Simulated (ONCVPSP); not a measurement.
**Hardness and transferability of assorted potentials**

Generated with ld1.x 7.5 (TM, RRKJ, ultrasoft, PAW), atompaw 4.2 or ONCVPSP 4.0.1. The cutoff is in Ry: for ld1.x and atompaw files where the sum of valence levels is converged to 10 mRy in a Bessel basis, for ONCV files where the hardest occupied wave has 1 mHa per electron of residual kinetic energy. The error is the largest all-electron minus pseudo excitation energy over each file’s own four to seven test configurations (ionisations up to +4, promotions, holes and added fractions of an electron), all of which were solved. The labels leave out finer settings (local radius, basis sizes, second energies), which also bear on the numbers. Spin-polarised tests are not counted. The rows are a selection from randomly drawn settings: files with unsolved tests, undetermined cutoffs or missed reference levels are left out.

A true bound ghost makes a file unfit for plane-wave use even where its test errors are small: the radial tests pick states by their node count and pass the ghost by.

```tsv
element	potential	cutoff (Ry)	largest error (meV)	bound ghosts
Be	ONCV, PBE, scalar-relativistic, rc 0.65/0.60/0.60 (spd), local p, core correction no, reference 1s2 2s0.5, qcut 15.2/13.4/17, projectors 2/0/2	203	+612	none
Zr	ONCV, PBEsol, scalar-relativistic, rc 2.40/1.30/1.85 (spd), local smoothed, core correction no, reference 4s2 4p6 4d2 5s2, qcut 5.4/5.1/5.8, projectors 2/2/3	183	-9.0	none
Cd	ONCV, PBE, scalar-relativistic, rc 1.50/1.15/1.15 (spd), local smoothed, core correction yes, reference 4s2 4p6 4d10, qcut 10.4/10.9/9.3, projectors 2/3/2	100	+4.1	none
Ba	ONCV, PBE, scalar-relativistic, rc 2.20/2.70/2.75 (spd), local smoothed, core correction yes, reference 5s2 5p6 6s2, qcut 5.5/5.7/3.3, projectors 2/1/2	21	-25	none
Bi	ONCV, PBE, scalar-relativistic, rc 1.20/1.70/1.95 (spd), local smoothed, core correction yes, reference 5s2 5p6 5d10 6s2 6p1.5, qcut 8.8/10.1/9.7, projectors 2/2/2	66	+6.4	none
Ra	ONCV, LDA (Perdew-Wang 92), fully relativistic, rc 2.75/3.15/2.45 (spd), local smoothed, core correction no, reference 6s2 6p6 7s1.5 7p0.5, qcut 4.2/3.5/4.5, projectors 2/2/2	12	-16	s
Th	ONCV, PBE, scalar-relativistic, rc 3.02/2.46/4.10/4.10 (spdf), local smoothed, core correction yes, reference 6s2 6p6 6d2 7s2, qcut 3.9/6.2/3.5/2.9, projectors 2/2/2/1	23	-81	none
Cf	ONCV, BLYP, scalar-relativistic, rc 2.00/2.45/3.15 (spd), local smoothed, core correction yes, reference 6s2 6p6 6d1 7s1 7p1, qcut 7/5.8/5.3, projectors 2/3/1	33	+14	s
```

Question: Fill in the row for Xe: ONCV, Wu-Cohen, scalar-relativistic, rc 1.45/2.00/0.95 (spd), local smoothed, core correction yes, reference 4d10 5s2 5p6, qcut 3.4/4.8/10.1, projectors 2/2/2.

Answer: cutoff 198 Ry, largest error -10 meV, bound ghosts: s, p.

Cost: 9 timed runs behind this needed 2.8 to 7.4 s of wall time each (median 4.7 s), on one thread (processor not recorded).
